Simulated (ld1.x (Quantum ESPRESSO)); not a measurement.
# Logarithmic derivatives: vanadium, TM

| Quantity | Value |
| --- | --- |
| Element | vanadium (V) |
| Generator | ld1.x (Quantum ESPRESSO) 7.5 |
| Type | norm-conserving Troullier–Martins (Kleinman–Bylander form) |
| Functional | PW91 |
| Relativity | scalar-relativistic |
| Frozen core | [Ar] |
| Valence charge | 5 |
| Reference configuration | 3d3 4s2 4p0 |
| Partial waves | 4s (bound): rc 1.95 bohr; 4p (bound, empty): rc 3.90 bohr; 4f channel at 0.25 Ry: rc 4.00 bohr; 3d (bound): rc 2.40 bohr |
| Local potential | the d channel |
| Core correction | a·sin(br)/r model core inside 1.55 bohr |

The phase is arctan(r·u′/u) with u = r·R(r), unwrapped; energies in Ry, scanned from -2 to 5 Ry. A pole is an energy at which the radial function vanishes at the test radius. The pseudo phase is shifted by a multiple of π to meet the all-electron one at the reference energy, and phase errors are pseudo minus all-electron; the curves can meet again beyond the range given. Levels narrower than the energy grid can be missing from the lists of poles. Where the grid stepped over a known ghost or core level, its pole and its step of π were put in at the level’s energy.

Task: For each channel, where are the poles, and over which energies does the pseudopotential scatter like the atom?

Result:

```json
{"channel": "s", "radius (bohr)": "4.35", "reference energy (Ry)": "-0.35", "poles, all-electron": "-0.07, 2.44", "poles, pseudo": "-0.07, 2.35", "unbroken range about the reference energy with phases within 0.05 rad": "below 0.9", "phase error 1 Ry above the reference energy (rad)": "-0.009"}
{"channel": "p", "radius (bohr)": "4.35", "reference energy (Ry)": "-0.11", "poles, all-electron": "0.40, 2.99", "poles, pseudo": "-0.42, 0.41, 2.95", "unbroken range about the reference energy with phases within 0.05 rad": "-0.4 to 1.3", "phase error 1 Ry above the reference energy (rad)": "+0.009"}
{"channel": "d", "radius (bohr)": "4.35", "reference energy (Ry)": "-0.38", "poles, all-electron": "-0.36, 1.27, 3.93", "poles, pseudo": "-0.36, 1.42, 4.66", "unbroken range about the reference energy with phases within 0.05 rad": "below 0.2", "phase error 1 Ry above the reference energy (rad)": "+0.131"}
{"channel": "f", "radius (bohr)": "4.35", "reference energy (Ry)": "0.25", "poles, all-electron": "1.72, 4.18", "poles, pseudo": "1.73, 3.93", "unbroken range about the reference energy with phases within 0.05 rad": "below 2.5", "phase error 1 Ry above the reference energy (rad)": "+0.003"}
```

Note: ghost states, extra bound levels that the all-electron valence spectrum of the same l lacks: s at -52.2 eV, p at -5.7 eV. A true bound ghost makes a file unfit for plane-wave use.

Phases in the d channel:

```csv
E (Ry),all-electron,pseudo
-2.00,1.409,1.409
-1.52,1.386,1.386
-1.04,1.347,1.347
-0.56,1.240,1.241
-0.08,-1.957,-1.949
0.40,-3.126,-2.938
0.88,-4.539,-4.482
1.36,-4.740,-4.697
1.84,-4.887,-4.807
2.32,-5.459,-4.961
2.80,-7.536,-5.925
3.28,-7.757,-7.563
3.76,-7.834,-7.745
4.24,-7.887,-7.815
4.72,-7.948,-7.859
```

The run behind this took 1.7 s of wall time on one thread (processor not recorded).
